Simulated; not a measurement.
Basis sets compared for trans-Ti(py)2Br4 (C₁₀H₁₀Br₄N₂Ti). Total charge 0; singlet. Geometry r2SCAN-D4/def2-SVP. The program on 2 threads of AMD EPYC 7R13 on a shared host and a share (18 GiB) of an NVIDIA H100 80GB HBM3; times are rough, and most runs start from earlier orbitals.

```xyz
27

Br   -0.0821   -0.5705    2.3890
Br   -0.0403    0.6239   -2.3762
Br   -0.8987   -2.2154   -0.5639
Br    1.0235    2.1669    0.5520
C     2.3789   -2.0030    0.4176
C     3.6488   -2.5662    0.3207
C     4.6203   -1.9157   -0.4419
C     4.2806   -0.7207   -1.0783
C     2.9896   -0.2204   -0.9289
C    -3.0200    0.5149   -0.6772
C    -4.3143    1.0210   -0.5875
C    -4.6214    1.9134    0.4409
C    -3.6163    2.2634    1.3442
C    -2.3479    1.7099    1.1894
N     2.0527   -0.8494   -0.1949
N    -2.0519    0.8511    0.1958
Ti    0.0006    0.0013    0.0006
H     1.5865   -2.4781    0.9997
H     3.8602   -3.5036    0.8400
H     5.6266   -2.3336   -0.5387
H     5.0013   -0.1703   -1.6873
H     2.6801    0.7124   -1.4049
H    -2.7331   -0.1823   -1.4670
H    -5.0621    0.7126   -1.3215
H    -5.6284    2.3296    0.5371
H    -3.8012    2.9573    2.1672
H    -1.5321    1.9515    1.8738
```

Single mean-field runs in def2-TZVP are fitted with def2-universal-jkfit. The restricted singlet is unstable towards broken spin symmetry in Hartree–Fock (as tested in another run); at PBE-D4/def2-TZVP, PBE0-D4/def2-SVP, PBE0-D4/def2-TZVP this wasn't settled. No other spin state of charge 0 was run. Another isomer (singlet) lies 0.05 eV lower at PBE-D4/def2-SVP; other spin states weren't run for this one.

Binding counts from free atoms (Br doublet, C triplet, N quartet, Ti triplet, H doublet) in the same basis, without a counterpoise term.

```tsv
level	functions	energy (Eh)	HOMO (eV)	LUMO (eV)	binding per atom (eV)	wall time
PBE-D4/def2-SVP	377	-11638.9288	-5.34	-3.89	4.91	15 s
PBE0-D4/def2-SVP	377	-11639.3200	-6.57	-3.26	4.76	8.6 s
```

Problem. Estimate the rows for PBE-D4/def2-TZVP (with forces), PBE0-D4/def2-TZVP.

Solution. 
```
                         level  functions  energy (Eh)  HOMO (eV)  LUMO (eV)  binding per atom (eV)  wall time
PBE-D4/def2-TZVP (with forces)        669  -11640.8108      -5.56      -4.02                      –       23 s
             PBE0-D4/def2-TZVP        669  -11641.1962      -6.72      -3.30                   4.69       18 s
```
